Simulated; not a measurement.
Kinetic energies: the exact non-interacting value of the Kohn-Sham orbitals and orbital-free approximations, in hartree. Species: Mn [Ar] 3d5 4s2; Lr70+ [Ar] 3d10 4s2 4p3; Eu [Xe] 4f7 6s2; Cs+ [Xe]. Method: non-relativistic Kohn-Sham, exchange-only PBE, spin-polarised, spherical densities, point nucleus; computed with a radial shooting solver on a logarithmic mesh with Libxc functionals. Every spin shell is full or empty, so the densities are truly spherical. Functionals are evaluated on that one density, not self-consistently.

functional           Mn    Lr70+       Eu      Cs+
exact           1149.72  29100.3  10422.9  7552.97
Thomas-Fermi     1073.5    27677   9900.1   7162.6
TF + vW          1679.6    38774    13912    10205
TF + vW/9        1140.8    28910    10346   7500.6
TF + vW/5        1194.7    29896    10703   7771.1
APBEK            1150.7    29127    10426   7560.1
revAPBEK         1153.8    29172    10442   7572.8
Perdew 92        1141.0    28913    10347   7501.3
Thakkar          1145.2    28903    10347   7505.7
Pearson          1134.4    28842    10326   7484.2
LKT              1442.1    34178    12244   8948.4
PG1              1382.8    33086    11847   8647.1
DePristo-Kress   1148.6    29060    10402   7543.3

Time and hardware: 4 timed runs behind this took 0.14 to 0.25 s of wall time each, on one thread (processor not recorded).
